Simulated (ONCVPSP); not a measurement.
**What one change does to a pseudopotential (californium, ONCV)**

ONCVPSP 4.0.1 input, shortened (lines: element, Z, core and valence counts, functional; n l f; lmax; l rc ep ncon nbas qcut; lloc lpopt rc5 dvloc0; l nproj debl; icmod fcfact rcfact), PW91, scalar-relativistic:

```
  Cf 98.00   14    5  -109134      upf
    1    0    2.00
    2    0    2.00
    2    1    6.00
    3    0    2.00
    3    1    6.00
    3    2   10.00
    4    0    2.00
    4    1    6.00
    4    2   10.00
    4    3   14.00
    5    0    2.00
    5    1    6.00
    5    2   10.00
    5    3    9.00
    6    0    2.00
    6    1    6.00
    6    2    1.00
    7    0    1.00
    7    1    1.00
    2
    0    2.05    0.00    4    7    6.30
    1    2.20    0.00    4    8    7.10
    2    3.75    0.00    3    7    3.30
    4    5    1.60    1.00
    0    3    1.20
    1    2    2.00
    2    2    1.00
    3    4.75    1.10
```

Change: s: qcut 7.7.

Cutoffs: the cutoffs (Ha) at which the residual kinetic energy of the hardest occupied pseudo-wave falls to 1 and 0.1 mHa per electron; they do not see the model core or the augmentation charge, which bear on the density cutoff. Errors are all-electron minus pseudo energies relative to the spin-unpolarised reference configuration.

Problem. How do hardness, ghosts and transferability respond?

Solution. The potential gets harder (15 Ha and 18 Ha → 18 Ha and 22 Ha); the number of tests with a reliable result goes from 4 to 2; neither file shows a bound ghost. The waves are optimised to have the least kinetic energy above qcut, so the cutoff follows it (qcut²/2 in Ha).

```tsv
quantity	base	changed
cutoff, loose	15 Ha	18 Ha
cutoff, tight	18 Ha	22 Ha
loose cutoff by channel	s 14 Ha, p 15 Ha, d 4.2 Ha	s 18 Ha, p 15 Ha, d 4.2 Ha
bound ghosts	none	none
GHOST(+) flags under 300 eV	d at 109.9 eV, s at 226.4 eV	d at 109.9 eV, s at 223.9 eV
tests with a reliable result	4 of 4	2 of 4
error for 6s2 6p6 6d1 7s2 7p0, meV [ΔE -3.77 eV]	+4.3	+4.6
error for 6s2 6p6 6d2 7s0 7p0, meV [ΔE 6.19 eV]	+38	+39
s: phases at 2.09 bohr within 0.05 rad from the reference energy up to (Ha; the scan ends near 5)	to the end of the scan	to the end of the scan
p: phases at 2.23 bohr within 0.05 rad from the reference energy up to (Ha; the scan ends near 5)	to the end of the scan	to the end of the scan
d: phases at 3.82 bohr within 0.05 rad from the reference energy up to (Ha; the scan ends near 5)	2.2	2.2
rms error of d²Exc/dni dnj with the model core, mHa	3.04	3.33
```

Of two timed runs behind this, the shorter took 5.5 s of wall time and the longer 5.8 s, on one thread (processor not recorded).
